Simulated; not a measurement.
Program: an electronic-structure code. Geometries: PBE0-D4/def2-TZVP. ΔE: electronic, gas phase. CBS: MP2 limit from def2 TZ/QZ plus the TZ coupled-cluster correction, frozen cores. DFT in def2-TZVPP. For Ga, Se outer-core shells are correlated without core-valence functions, which leaves a few kJ/mol of doubt a bond. Scalar relativity is left out up to krypton. One conformer a species, not always the lowest.

Reaction (formal exchange of groups at a C–C bond): `[SiH3]OCCCl` + `[GaH2][SeH]` → `Cl[CH2][GaH][SeH]` + `CO[SiH3]`

Task: Is it downhill or uphill in electronic energy at CCSD(T)/CBS, and by how much? (Estimate.)

Result: Computed: Downhill: ΔE = -2.7 kcal/mol.

Task: What do these levels give: ωB97X-V, B2PLYP, PBE, r2SCAN, HF/def2-TZVPP, MP2/def2-TZVPP, SCS-MP2/def2-TZVPP, CCSD/def2-TZVPP, HF/def2-QZVPP, SCS-MP2/def2-QZVPP, HF/CBS(def2), CCSD/CBS(def2)? (Estimate.)

Result: Computed: ωB97X-V -0.9, B2PLYP -2.1, PBE -2.2, r2SCAN -2.0, HF/def2-TZVPP 0.6, MP2/def2-TZVPP -2.9, SCS-MP2/def2-TZVPP -2.3, CCSD/def2-TZVPP -1.8, HF/def2-QZVPP 0.8, SCS-MP2/def2-QZVPP -2.5, HF/CBS(def2) 0.8, CCSD/CBS(def2) -2.3 kcal/mol.

Largest T1 diagnostic among the species: 0.012.

From PBE to PBE0 (25 % exact exchange), in def2-TZVPP and without D4, ΔE moves by +0.8 kcal/mol. In def2-TZVPP, CCSD(T) changes the Hartree–Fock value by −2.7 kcal/mol (the triples alone add −0.3 kcal/mol) and MP2 changes it by −3.5 kcal/mol.

Wall times of runs on species here (5 to 12 atoms): PBE0-D4/def2-TZVPP single point (4 runs), 2 to 3.4 s each on 2 to 4 threads; PBE0-D4/def2-TZVP vibrational analysis (2 runs), 51 to 80 s each on 2 threads. They ran on Arm Neoverse V2 or Intel Xeon 6975P-C (where recorded). Some hosts were shared, and the program was a development build.
